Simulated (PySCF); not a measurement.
## Two-component Hartree-Fock for Rn⁴⁺ (radon, charge +4)

Start: [Xe] 4f14 5d10 6s2 6p2; 6p1/2 filled at m_j = -1/2, +1/2. Calculated with PySCF 2.14 in x2c-TZVPPall-2c with one added diffuse shell each of s, p, d, f type (12s12p10d4f, 126 functions): generalised Hartree-Fock with the X2C-1e Hamiltonian and a Gaussian nucleus; spin-orbit coupling (SO) screened by Boettger's factors.

```json
{"spinor shell": "1s1/2", "electrons": "2", "ε, screened SO (eV)": "-98974.6", "weight of nominal j (screened SO)": "1.000", "rms radius, screened SO (bohr)": "0.0169"}
{"spinor shell": "2s1/2", "electrons": "2", "ε, screened SO (eV)": "-18218.7", "weight of nominal j (screened SO)": "1.000", "rms radius, screened SO (bohr)": "0.0683"}
{"spinor shell": "2p1/2", "electrons": "2", "ε, screened SO (eV)": "-17504.1", "weight of nominal j (screened SO)": "1.000", "rms radius, screened SO (bohr)": "0.0575"}
{"spinor shell": "2p3/2", "electrons": "4", "ε, screened SO (eV)": "-14749.4", "weight of nominal j (screened SO)": "1.000", "rms radius, screened SO (bohr)": "0.0663"}
{"spinor shell": "3s1/2", "electrons": "2", "ε, screened SO (eV)": "-4577.1", "weight of nominal j (screened SO)": "1.000", "rms radius, screened SO (bohr)": "0.174"}
{"spinor shell": "3p1/2", "electrons": "2", "ε, screened SO (eV)": "-4254.3", "weight of nominal j (screened SO)": "1.000", "rms radius, screened SO (bohr)": "0.166"}
{"spinor shell": "3p3/2", "electrons": "4", "ε, screened SO (eV)": "-3623.2", "weight of nominal j (screened SO)": "1.000", "rms radius, screened SO (bohr)": "0.183"}
{"spinor shell": "3d3/2", "electrons": "4", "ε, screened SO (eV)": "-3105.3", "weight of nominal j (screened SO)": "1.000", "rms radius, screened SO (bohr)": "0.160"}
{"spinor shell": "4s1/2", "electrons": "2", "ε, screened SO (eV)": "-1165.6", "weight of nominal j (screened SO)": "1.000", "rms radius, screened SO (bohr)": "0.379"}
{"spinor shell": "4p1/2", "electrons": "2", "ε, screened SO (eV)": "-1022.3", "weight of nominal j (screened SO)": "1.000", "rms radius, screened SO (bohr)": "0.381"}
{"spinor shell": "4p3/2", "electrons": "4", "ε, screened SO (eV)": "-861.33", "weight of nominal j (screened SO)": "1.000", "rms radius, screened SO (bohr)": "0.416"}
{"spinor shell": "4d3/2", "electrons": "4", "ε, screened SO (eV)": "-629.40", "weight of nominal j (screened SO)": "1.000", "rms radius, screened SO (bohr)": "0.420"}
{"spinor shell": "4d5/2", "electrons": "6", "ε, screened SO (eV)": "-598.57", "weight of nominal j (screened SO)": "1.000", "rms radius, screened SO (bohr)": "0.431"}
{"spinor shell": "4f5/2", "electrons": "6", "ε, screened SO (eV)": "-292.96", "weight of nominal j (screened SO)": "1.000", "rms radius, screened SO (bohr)": "0.440"}
{"spinor shell": "4f7/2", "electrons": "8", "ε, screened SO (eV)": "-285.85", "weight of nominal j (screened SO)": "1.000", "rms radius, screened SO (bohr)": "0.443"}
{"spinor shell": "5s1/2", "electrons": "2", "ε, screened SO (eV)": "-271.07", "weight of nominal j (screened SO)": "1.000", "rms radius, screened SO (bohr)": "0.821"}
{"spinor shell": "5p1/2", "electrons": "2", "ε, screened SO (eV)": "-216.83", "weight of nominal j (screened SO)": "1.000", "rms radius, screened SO (bohr)": "0.871"}
{"spinor shell": "5p3/2", "electrons": "4", "ε, screened SO (eV)": "-182.92", "weight of nominal j (screened SO)": "1.000", "rms radius, screened SO (bohr)": "0.951"}
{"spinor shell": "5d3/2", "electrons": "4", "ε, screened SO (eV)": "-102.08", "weight of nominal j (screened SO)": "1.000", "rms radius, screened SO (bohr)": "1.12"}
{"spinor shell": "5d5/2", "electrons": "6", "ε, screened SO (eV)": "-96.929", "weight of nominal j (screened SO)": "1.000", "rms radius, screened SO (bohr)": "1.15"}
{"spinor shell": "6s1/2", "electrons": "2", "ε, screened SO (eV)": "-66.283", "weight of nominal j (screened SO)": "1.000", "rms radius, screened SO (bohr)": "1.87"}
{"spinor shell": "6p1/2", "electrons": "2", "ε, screened SO (eV)": "-52.432", "weight of nominal j (screened SO)": "1.000", "rms radius, screened SO (bohr)": "2.10"}
```

Task: Where does 3d5/2 lie, and what is the 3d spin-orbit splitting (screened SO)?

Result: At -2973.4 eV, 131.85 eV above 3d3/2.

```csv
quantity,screened SO
E (hartree),-23586.09692
M_J,0
⟨J²⟩,0.000
⟨L²⟩,1.533
⟨S²⟩,1.533
```

Breit and QED terms are absent; they matter most for the inner s and p1/2 levels.

Densities and radii are taken from the X2C orbitals without a picture-change correction, which distorts them close to the nucleus.

The PySCF run behind this needed 2.9 s of wall time on 4 threads of Arm Neoverse V2. The host was shared, so the time is rough. Work shared with other runs, such as the integrals, isn't counted.
